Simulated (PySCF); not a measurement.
Isomers of C5H11N3Si.

All values: PBE0/pcSseg-1 (PySCF) at GFN2-xTB geometries, gas phase, one conformer each.

Task: Rank by the highest IAO charge on any atom, lowest value first.
A. `[CH3:1][c:2]1[n:3][n:4][cH:5][n:6]1[SiH:7]([CH3:8])[CH3:9]` with C5–N6–Si7–C8 60°
B. `[CH3:1][c:2]1[cH:3][n:4][n:5]([SiH:6]([CH3:7])[CH3:8])[n:9]1` with N4–N5–Si6–C7 -93°
C. `[CH3:1][CH2:2][CH2:3][n:4]1[n:5][cH:6][c:7]([SiH3:8])[n:9]1` with C1–C2–C3–N4 67°, C2–C3–N4–N5 73°
D. 1-trimethylsilyl-1,2,4-triazole (`C[Si](C)(C)n1cncn1`)
E. `C[Si](C)(C)c1nnc[nH]1`
F. `[CH3:1]/[N:2]=[CH:3]\[CH2:4][NH:5][CH2:6][SiH2:7][C:8]#[N:9]` with N2–C3–C4–N5 169°, C3–C4–N5–C6 -69°, C4–N5–C6–Si7 -170°, N5–C6–Si7–C8 62°

Result: C (+0.621 e), F (+0.769 e), A (+1.036 e), B (+1.058 e), E (+1.074 e), D (+1.187 e).

Task: Rank by HOMO energy, lowest first.
A. `[CH3:1][c:2]1[cH:3][n:4][n:5]([SiH:6]([CH3:7])[CH3:8])[n:9]1` with N4–N5–Si6–C7 -93°
B. 1-trimethylsilyl-1,2,4-triazole, `n1([Si](C)(C)C)ncnc1`
C. `C[Si](C)(C)c1cnn[nH]1`
D. `[CH3:1]/[N:2]=[CH:3]\[CH2:4][NH:5][CH2:6][SiH2:7][C:8]#[N:9]` with N2–C3–C4–N5 169°, C3–C4–N5–C6 -69°, C4–N5–C6–Si7 -170°, N5–C6–Si7–C8 62°
E. `[CH3:1][c:2]1[cH:3][n:4][n:5][n:6]1[SiH:7]([CH3:8])[CH3:9]` with N5–N6–Si7–C8 -74°

Result: B (-7.65 eV), C (-7.45 eV), A (-7.31 eV), E (-7.14 eV), D (-6.56 eV).

All values together:

| SMILES | μ (D) | HOMO (eV) | LUMO (eV) | lowest IAO charge (e) | highest IAO charge (e) | lowest Hirshfeld charge (e) | highest Hirshfeld charge (e) |
| --- | --- | --- | --- | --- | --- | --- | --- |
| C[Si](C)(C)n1cncn1 | 3.64 | -7.65 | 0.17 | -0.731 (C) | +1.187 (Si) | -0.219 (N) | +0.462 (Si) |
| Cc1cnn([SiH](C)C)n1 | 0.40 | -7.31 | 0.03 | -0.731 (C) | +1.058 (Si) | -0.214 (C) | +0.430 (Si) |
| Cc1ncnn1[SiH](C)C | 3.21 | -7.37 | 0.07 | -0.729 (C) | +1.045 (Si) | -0.222 (N) | +0.431 (Si) |
| CC(C)c1cnn([SiH3])n1 | 0.43 | -7.47 | -0.19 | -0.414 (C) | +0.775 (Si) | -0.138 (N) | +0.385 (Si) |
| CCCn1ncc([SiH3])n1 | 1.00 | -7.57 | -0.27 | -0.422 (C) | +0.621 (Si) | -0.131 (N) | +0.316 (Si) |
| CCn1nnc([SiH3])c1C | 5.05 | -7.18 | 0.02 | -0.432 (C) | +0.609 (Si) | -0.144 (N) | +0.309 (Si) |
| C/N=C\CNC[SiH2]C#N | 3.02 | -6.56 | -0.44 | -0.423 (C) | +0.769 (Si) | -0.200 (N) | +0.391 (Si) |
| CC(C)n1ncc([SiH3])n1 | 1.10 | -7.53 | -0.18 | -0.427 (C) | +0.621 (Si) | -0.128 (N) | +0.315 (Si) |
| C[Si](C)(C)c1cnn[nH]1 | 5.05 | -7.45 | -0.20 | -0.724 (C) | +1.069 (Si) | -0.217 (C) | +0.412 (Si) |
| Cc1cnnn1[SiH](C)C | 4.47 | -7.14 | -0.08 | -0.729 (C) | +1.042 (Si) | -0.213 (C) | +0.434 (Si) |
| Cc1nncn1[SiH](C)C | 6.31 | -7.09 | 0.17 | -0.728 (C) | +1.036 (Si) | -0.212 (C) | +0.439 (Si) |
| C[Si](C)(C)c1nnc[nH]1 | 5.42 | -7.13 | 0.12 | -0.728 (C) | +1.074 (Si) | -0.220 (C) | +0.414 (Si) |

Conformers: `[CH3:1][c:2]1[cH:3][n:4][n:5]([SiH:6]([CH3:7])[CH3:8])[n:9]1` with N4–N5–Si6–C7 -93°; `[CH3:1][c:2]1[n:3][cH:4][n:5][n:6]1[SiH:7]([CH3:8])[CH3:9]` with N5–N6–Si7–C8 -49°; `[CH3:1][CH:2]([CH3:3])[c:4]1[cH:5][n:6][n:7]([SiH3:8])[n:9]1` with C1–C2–C4–C5 62°; `[CH3:1][CH2:2][CH2:3][n:4]1[n:5][cH:6][c:7]([SiH3:8])[n:9]1` with C1–C2–C3–N4 67°, C2–C3–N4–N5 73°; `[CH3:1][CH2:2][n:3]1[n:4][n:5][c:6]([SiH3:7])[c:8]1[CH3:9]` with C1–C2–N3–N4 94°; `[CH3:1]/[N:2]=[CH:3]\[CH2:4][NH:5][CH2:6][SiH2:7][C:8]#[N:9]` with N2–C3–C4–N5 169°, C3–C4–N5–C6 -69°, C4–N5–C6–Si7 -170°, N5–C6–Si7–C8 62°; `[CH3:1][CH:2]([CH3:3])[n:4]1[n:5][cH:6][c:7]([SiH3:8])[n:9]1` with C1–C2–N4–N5 -60°; `[CH3:1][c:2]1[cH:3][n:4][n:5][n:6]1[SiH:7]([CH3:8])[CH3:9]` with N5–N6–Si7–C8 -74°; `[CH3:1][c:2]1[n:3][n:4][cH:5][n:6]1[SiH:7]([CH3:8])[CH3:9]` with C5–N6–Si7–C8 60°.

Timing: 12 timed runs behind this (PBE0/pcSseg-1 NMR shielding; inputs of 20 atoms) took 48 s to 2.5 min of wall time each (median 1.9 min), on one thread of Arm Neoverse N1 or Arm Neoverse V1 (where recorded). Some hosts were shared, so the times are rough.
